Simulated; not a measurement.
Cm, 96 electrons, occupied as [Rn] 5f7 6d1 7s2 (the NIST ground configuration). Method: scalar-relativistic Kohn-Sham, r2SCAN, spin-unpolarised, spherical densities, finite nucleus; meta-GGA in the generalised Kohn-Sham scheme; Fermi nuclear charge, rms radius 5.8153 fm; hard spherical wall at 12 bohr; computed with a radial shooting solver on a logarithmic mesh with Libxc functionals.

Unscreened Slater integrals over Kohn-Sham orbitals (eV). Empty in this configuration: 7p.

\begin{tabular}{lr}
integral & value \\ \hline
F0(6d,6d) & 7.9134 \\
F2(6d,6d) & 3.9279 \\
F4(6d,6d) & 2.5286 \\
F0(6d,7s) & 6.8960 \\
G2(6d,7s) & 2.7889 \\
F0(6d,5f) & 10.268 \\
F2(6d,5f) & 2.9769 \\
F4(6d,5f) & 1.5238 \\
G1(6d,5f) & 1.7100 \\
G3(6d,5f) & 1.2404 \\
G5(6d,5f) & 0.92277 \\
F0(6d,6p) & 9.8533 \\
F2(6d,6p) & 4.1583 \\
G1(6d,6p) & 4.2663 \\
G3(6d,6p) & 2.6381 \\
F0(6d,7p) & 5.4842 \\
F2(6d,7p) & 2.1706 \\
G1(6d,7p) & 1.7464 \\
G3(6d,7p) & 1.1963 \\
F0(7s,7s) & 6.3432 \\
F0(7s,5f) & 8.0732 \\
G3(7s,5f) & 0.42767 \\
F0(7s,6p) & 7.8610 \\
G1(7s,6p) & 0.69768 \\
F0(7s,7p) & 5.2609 \\
G1(7s,7p) & 2.9719 \\
F0(5f,5f) & 20.318 \\
F2(5f,5f) & 9.9652 \\
F4(5f,5f) & 6.4661 \\
F6(5f,5f) & 4.7331 \\
F0(5f,6p) & 16.364 \\
F2(5f,6p) & 7.2578 \\
G2(5f,6p) & 4.8748 \\
G4(5f,6p) & 3.5719 \\
F0(5f,7p) & 6.0042 \\
F2(5f,7p) & 0.84012 \\
G2(5f,7p) & 0.20743 \\
G4(5f,7p) & 0.18276 \\
F0(6p,6p) & 14.584 \\
F2(6p,6p) & 7.9501 \\
F0(6p,7p) & 5.8997 \\
F2(6p,7p) & 1.1857 \\
G0(6p,7p) & 0.19405 \\
G2(6p,7p) & 0.26157 \\
F0(7p,7p) & 4.6729 \\
F2(7p,7p) & 2.5735 \\
\end{tabular}

Derived for the open shells (J is the average intra-shell exchange parameter used in DFT+U). 5f: F4/F2 = 0.649, F6/F2 = 0.475, J = (286 F2 + 195 F4 + 250 F6)/6435 = 0.8227 eV. 6d: Racah B = F2/49 - 5 F4/441 = 0.05149 eV, C = 35 F4/441 = 0.2007 eV, C/B = 3.90, F4/F2 = 0.644, J = (F2 + F4)/14 = 0.4612 eV.

Cost: the calculation behind this needed 0.22 s on one thread (processor not recorded).
